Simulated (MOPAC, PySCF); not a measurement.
C₆H₁₆InN, SMILES `[CH2](C)[In]([CH2]C)[N](C)C`, neutral singlet in the gas phase. 

Cartesian coordinates (Å):
SMILES: C[CH2][In]([CH2]C)[N](C)C
```xyz
24

C      3.1621    -0.4680    -0.3125
C      1.8574    -1.2201    -0.0373
In     0.0503     0.0316    -0.0003
C     -0.3046     2.1999    -0.0795
C      0.9574     3.0657    -0.0448
N     -1.7026    -1.0738     0.1430
C     -1.7298    -2.5152     0.2100
C     -3.0164    -0.4783     0.1885
H      4.0419    -1.1491    -0.3133
H      3.3627     0.3149     0.4483
H      3.1508     0.0417    -1.2984
H      1.8905    -1.7419     0.9427
H      1.6745    -2.0073    -0.7990
H     -0.8931     2.3804    -1.0042
H     -0.9826     2.4366     0.7675
H      1.5467     2.9096     0.8828
H      1.6376     2.8480    -0.8943
H      0.7179     4.1512    -0.0939
H     -0.7047    -2.9383     0.1713
H     -2.3096    -2.9719    -0.6336
H     -2.2082    -2.8912     1.1514
H     -3.5722    -0.7390     1.1264
H     -2.9574     0.6285     0.1382
H     -3.6684    -0.8144    -0.6590
```
Charge 0, spin multiplicity 1.

All levels are single points at this geometry (PBE-D3(BJ)/def2-SVP); Pople sets use spherical d functions. Orbital energies aren't observables, and empty levels follow the basis.

SVWN5/6-31G* (LANL2DZ on In) in PySCF gives gap (eV) = 2.99.

Problem. Estimate the gap (eV) from each of these levels: PBE-D3(BJ)/def2-TZVP in PySCF; B3LYP/6-311+G** (LANL2DZ on In) in PySCF; B3LYP/6-31G* (LANL2DZ on In) in PySCF; B3LYP/LANL2DZ in PySCF; BP86/6-31G* (LANL2DZ on In) in PySCF; M06-2X/6-31G* (LANL2DZ on In) in PySCF; PBE/6-31G* (LANL2DZ on In) in PySCF; HF/6-31G* (LANL2DZ on In) in PySCF; AM1 in MOPAC; PM3 in MOPAC; PM6 in MOPAC; PM7 in MOPAC.

Solution. 
```csv
level,gap (eV)
PBE-D3(BJ)/def2-TZVP in PySCF,3.04
B3LYP/6-311+G** (LANL2DZ on In) in PySCF,4.50
B3LYP/6-31G* (LANL2DZ on In) in PySCF,4.46
B3LYP/LANL2DZ in PySCF,4.46
BP86/6-31G* (LANL2DZ on In) in PySCF,3.09
M06-2X/6-31G* (LANL2DZ on In) in PySCF,6.54
PBE/6-31G* (LANL2DZ on In) in PySCF,3.02
HF/6-31G* (LANL2DZ on In) in PySCF,10.24
AM1 in MOPAC,7.91
PM3 in MOPAC,6.91
PM6 in MOPAC,8.84
PM7 in MOPAC,8.47
```
